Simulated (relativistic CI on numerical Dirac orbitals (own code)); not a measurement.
Sensitivity of the levels of Es47+ to α and to the nuclear radius

Calculated at this level of theory: Dirac-Coulomb-Breit CI, KLI orbitals optimised for each configuration, derivatives by finite differences, unscaled Slater integrals, QED left out (own radial code, finite nucleus).

Configuration list (outside the closed core [Kr] 4d10): 4f⁶, 4f⁵5s, 4f⁴5s². Levels of other configurations are missing.

With x = (α/α₀)² − 1 an excitation energy changes as ω = ω₀ + qx; K = 2q/ω₀ is the relative enhancement. Terms are leading LS components, so labels can repeat. The field-shift factor is F = δν/δ⟨r²⟩ for the transition from the lowest level.

Lowest level 4f⁶ ³P0.

```tsv
Level	ω₀ (cm⁻¹)	q (cm⁻¹)	F (GHz/fm²)
4f⁶ ⁵D1	129498	159400	24.5
4f⁶ ⁷F2	192169	188600	30.4
4f⁶ ³H6	199455	151100	26.1
4f⁶ ⁷F3	220288	184900	30.9
4f⁶ ⁵G4	239506	186400	31.8
4f⁶ ⁵G5	244043	181300	31.3
4f⁶ ⁷F0	285425	314500	49.4
4f⁶ ⁷F2	304054	282000	45.9
4f⁶ ⁵G6	321552	312900	50.7
4f⁶ ⁷F3	328711	309000	50.2
4f⁶ ⁷F1	342524	331400	53.5
4f⁶ ⁷F4	347801	315700	51.7
4f⁶ ⁵L7	349359	304200	50.6
```

At this charge energies of transitions that change n are usually good to better than 1 %, and those within a shell (Δn = 0) to a few per cent.

Which transition from the lowest level has the largest |K|?

4f⁶ ⁵D1 at 129498 cm⁻¹, K = 2.46.
